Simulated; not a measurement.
Computed with an electronic-structure code on PBE0-D4/def2-TZVP structures; ΔE is electronic, products minus reactants. CBS: MP2 limit from def2 TZ/QZ plus the TZ coupled-cluster correction, frozen cores. This one scheme is used for every species. DFT in def2-TZVPP. HSE06 is defined as in plane-wave codes. For Ga outer-core shells are correlated without core-valence functions, which leaves a few kJ/mol of doubt a bond. Scalar relativity is left out up to krypton. Each species was taken in one conformer, which may not be the lowest.

`C[O][Ga]([Cl])[Cl]` + `NBF` → `CNBF` + `[OH][Ga]([Cl])[Cl]`  (substitution at a C–O bond)

```csv
level,ΔE (kJ/mol),difference from CCSD(T)/CBS
LDA (SPW92),-28.1,-2.4
B97M-V,-22.1,3.6
B2PLYP,-24.1,1.6
r2SCAN,-24.2,1.5
PBE0,-27.4,-1.7
r2SCANh,-24.9,0.8
HSE06,-27.4,-1.7
RPA@PBE/def2-TZVPP,-23.0,2.7
CCSD(T)/def2-SVP,-23.1,2.6
MP2/def2-QZVPP,-27.6,-1.9
CCSD(T)/CBS,-25.7,0
```

Largest T1 diagnostic among the species: 0.013.

In def2-TZVPP, CCSD(T) changes the Hartree–Fock value by −3.9 kJ/mol (the triples alone add +0.1 kJ/mol) and MP2 changes it by −6.3 kJ/mol. Leaving LDA and LC-ωPBE aside and taking each functional with its dispersion term where it has one, the values, not all of them listed here, spread over 7.5 kJ/mol, from PBE-QIDH to BLYP-D4.

CCSD(T)/CBS has its own doubt, a few kJ/mol and more with outer-core shells, so smaller differences from it don't rank the levels.

Wall times of runs on species here (5 to 9 atoms): BLYP-D4/def2-TZVPP single point (4 runs), 0.4 to 3.6 s each; CCSD(T)/def2-SVP single point (4 runs), 0.3 to 6 s each; PBE0-D4/def2-TZVP relaxation (4 runs), 3 to 46 s each; PBE0-D4/def2-TZVP vibrational analysis (4 runs), 11 s to 2.8 min each. They ran on 2 to 4 threads of AMD EPYC 7R13 or Intel Xeon Platinum 8259CL (where recorded). Some hosts were shared, so the times are rough. The program was a development build.
